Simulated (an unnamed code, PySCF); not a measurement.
1,1-difluoro-2-methylprop-1-ene (C4H6F2), SMILES FC(F)=C(C)C. Atoms are numbered in the order given.

```xyz
12

C     -0.0015     1.2856    -1.4017
C      0.0000     0.0000    -0.6351
C      0.0015    -1.2856    -1.4017
C      0.0000     0.0000     0.6956
F      0.0013    -1.0782     1.4526
F     -0.0013     1.0782     1.4526
H      0.8841     1.3487    -2.0562
H     -0.0025     2.1630    -0.7423
H     -0.8872     1.3466    -2.0563
H      0.0025    -2.1630    -0.7423
H     -0.8841    -1.3487    -2.0562
H      0.8872    -1.3466    -2.0563
```

Coordinates come from a PBE0-D3(BJ)/def2-SVP optimisation.

Two levels are set side by side: PBE-D3(BJ)/def2-SVP (unnamed code) and PBE0-D3(BJ)/def2-SVP (unnamed code). Each level has its own optimised geometry; the coordinates shown are those of the second. Frequencies come from the Hessian of PySCF at each geometry. Differences are taken from unrounded values.

```
quantity                            PBE0-D3(BJ)
----------------------------------  -----------
mean bond length (Å)                      1.233
bond C1–C2 (Å)                            1.497
bond C2–C3 (Å)                            1.497
bond C2–C4 (Å)                            1.331
bond C4–F5 (Å)                            1.317
bond C4–F6 (Å)                            1.317
bond C1–H7 (Å)                            1.103
bond C1–H8 (Å)                            1.098
bond C1–H9 (Å)                            1.103
bond C3–H10 (Å)                           1.098
bond C3–H11 (Å)                           1.103
bond C3–H12 (Å)                           1.103
highest harmonic wavenumber (cm⁻¹)         3181
mean harmonic wavenumber (cm⁻¹)            1365
zero-point energy (kcal/mol)              58.56
```

**Question.** What does PBE-D3(BJ) give, and how far is it from PBE0-D3(BJ)? (The exact figures need the calculation; the answer reports its results.)

**Answer.** 
```tsv
quantity	PBE-D3(BJ)	PBE-D3(BJ) minus PBE0-D3(BJ)
mean bond length (Å)	1.243	0.010
bond C1–C2 (Å)	1.504	0.007
bond C2–C3 (Å)	1.504	0.007
bond C2–C4 (Å)	1.344	0.013
bond C4–F5 (Å)	1.333	0.016
bond C4–F6 (Å)	1.333	0.016
bond C1–H7 (Å)	1.112	0.009
bond C1–H8 (Å)	1.106	0.008
bond C1–H9 (Å)	1.112	0.009
bond C3–H10 (Å)	1.106	0.008
bond C3–H11 (Å)	1.112	0.009
bond C3–H12 (Å)	1.112	0.009
highest harmonic wavenumber (cm⁻¹)	3089	-92
mean harmonic wavenumber (cm⁻¹)	1318	-48
zero-point energy (kcal/mol)	56.51	-2.06
```

Exact exchange shortens and stiffens bonds; PBE has none. Differences between two approximate levels are no errors against the true value.
